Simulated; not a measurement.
`OCB1C=C1` + `N#CO` → `N#COCO` + `B1C=C1`  (substitution at a C–B bond)

Isolated molecules relaxed with PBE0-D4/def2-TZVP; ΔE leaves out vibrations. CCSD(T)/CBS adds triple-zeta CCSD(T) − MP2 to the extrapolated MP2 energy (def2 sets, frozen cores). This one scheme is used for every species. One conformer a species, not always the lowest.

```
   species  CCSD/def2-TZVPP energy (Eh)
`OCB1C=C1`                   -216.92034
    `N#CO`                   -168.37356
  `N#COCO`                   -282.71740
  `B1C=C1`                   -102.56286
```

Work out ΔE.

ΔE = (-282.71740) + (-102.56286) − (-216.92034) − (-168.37356) = 0.01364 Eh = +8.6 kcal/mol. CCSD(T)/CBS gives +9.0 kcal/mol.

What do rigid-rotor, harmonic-oscillator terms from PBE0-D4/def2-TZVP frequencies (298.15 K, 1 bar) make of the CCSD(T)/CBS value? (Best estimate.)

The calculation gave: ΔZPE = +0.2 kcal/mol, ΔH = +8.8 kcal/mol, ΔS = -11 J/(mol·K), ΔG = +9.6 kcal/mol.

Largest T1 diagnostic among the species: 0.014.

Leaving LDA and LC-ωPBE aside and taking each functional with its dispersion term where it has one, the values, not all of them listed here, spread over 1.8 kcal/mol, from ωB97X-V to PBE0-D4. In def2-TZVPP, CCSD(T) changes the Hartree–Fock value by +3.4 kcal/mol (the triples alone add −0.1 kcal/mol) and MP2 changes it by +3.9 kcal/mol.

Wall-clock times of runs on species here (4 to 10 atoms): LC-wPBE/def2-TZVPP single point (4 runs), 0.9 to 7 s each; PBE0-D4/def2-TZVP vibrational analysis (4 runs), 16 s to 6.6 min each. They ran on 2 threads of various AMD EPYC, Arm Neoverse and Intel Xeon processors. The hosts were shared, so the times are rough. The program was a development build.
